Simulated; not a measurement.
Reaction (ligand exchange at a B–O bond): `FBOC(F)(F)F` + `[NH2][GeH2][OH]` → `[NH2][GeH2][O]BF` + `OC(F)(F)F`

Gas-phase electronic energies from the program, PBE0-D4/def2-TZVP geometries. CCSD(T)/CBS adds triple-zeta CCSD(T) − MP2 to the extrapolated MP2 energy (def2 sets, frozen cores). Functionals use def2-TZVPP. B3LYP here is the variant with VWN-RPA as its local correlation; programs differ in this. For Ge outer-core shells are correlated without core-valence functions, which leaves a few kJ/mol of doubt a bond. Scalar relativity is left out up to krypton. Each species was taken in one conformer, which may not be the lowest.

`FBOC(F)(F)F`:

Z-matrix (Å, degrees):
```
C
F 1 1.320
F 1 1.332 2 108.5
O 1 1.351 2 108.7 3 121.6
F 1 1.332 2 108.5 3 -116.8
B 4 1.369 1 121.9 2 180.0
F 6 1.311 4 115.5 1 -180.0
H 6 1.189 4 123.1 1 -0.0
```

`[NH2][GeH2][OH]`:

```xyz
8

N    -0.595    0.813    0.971
Ge   -0.110   -0.322   -0.364
O     1.523   -0.874    0.080
H    -0.197    1.739    0.953
H    -1.583    0.862    1.169
H     0.008    0.311   -1.772
H    -1.115   -1.488   -0.347
H     2.070   -1.041   -0.690
```

`[NH2][GeH2][O]BF`:

Z-matrix (Å, degrees):
```
Ge
O 1 1.807
N 1 1.814 2 111.7
H 1 1.532 2 107.3 3 -119.2
H 1 1.528 2 103.7 3 117.5
B 2 1.335 1 126.8 3 99.9
H 3 1.009 1 116.2 2 -69.2
H 3 1.010 1 116.1 2 62.1
F 6 1.330 2 118.8 1 -177.9
H 6 1.203 2 123.8 1 2.0
```

`OC(F)(F)F`:

Cartesian coordinates in Å:
```
O -0.214 1.038 0.259
C 0.167 -0.236 0.083
F -0.859 -1.091 0.185
F 1.060 -0.537 1.007
F 0.714 -0.440 -1.123
H -0.867 1.266 -0.412
```

```tsv
level	ΔE (kJ/mol)	difference from CCSD(T)/CBS
LDA (SPW92)	-39.6	-3.4
revPBE-D4	-37.2	-1.0
BLYP-D4	-38.7	-2.5
PBE0-D4	-39.1	-2.9
B3LYP-D4	-39.0	-2.8
B2PLYP	-39.3	-3.1
PBE	-39.0	-2.8
BLYP	-39.0	-2.8
r2SCANh	-37.6	-1.4
BHLYP	-38.5	-2.3
RPA@PBE/def2-TZVPP	-37.6	-1.4
MP2/def2-SVP	-49.1	-12.9
HF/def2-TZVPP	-37.2	-1.0
SCS-MP2/def2-TZVPP	-39.1	-2.9
CCSD/def2-TZVPP	-38.6	-2.4
SCS-MP2/def2-QZVPP	-37.2	-1.0
CCSD(T)/CBS	-36.2	0
```

Largest T1 diagnostic among the species: 0.013.

At CCSD(T), def2-SVP lies −11.6 kJ/mol from the extrapolated value and def2-TZVPP −2.9 kJ/mol. Leaving LDA and LC-ωPBE aside and taking each functional with its dispersion term where it has one, the values, not all of them listed here, spread over 2.9 kJ/mol, from CAM-B3LYP-D4 to B97M-V.

CCSD(T)/CBS has its own doubt, a few kJ/mol and more with outer-core shells, so smaller differences from it don't rank the levels.

Wall times of runs on species here (6 to 10 atoms): revPBE-D4/def2-TZVPP single point (4 runs), 1.2 to 1.9 s each; BLYP-D4/def2-TZVPP single point (4 runs), 1.2 s to 2.4 min each; LC-wPBE/def2-TZVPP single point (2 runs), 2.5 s each; CCSD(T)/def2-SVP single point (4 runs), 2.5 to 8.5 s each; PBE0-D4/def2-TZVP relaxation (4 runs), 16 to 21 s each; CCSD(T)/def2-TZVPP single point (4 runs), 26 s to 3.2 min each. They ran on 2 to 4 threads of various Arm Neoverse and Intel Xeon processors (where recorded). Some hosts were shared, so the times are rough. The program was a development build.
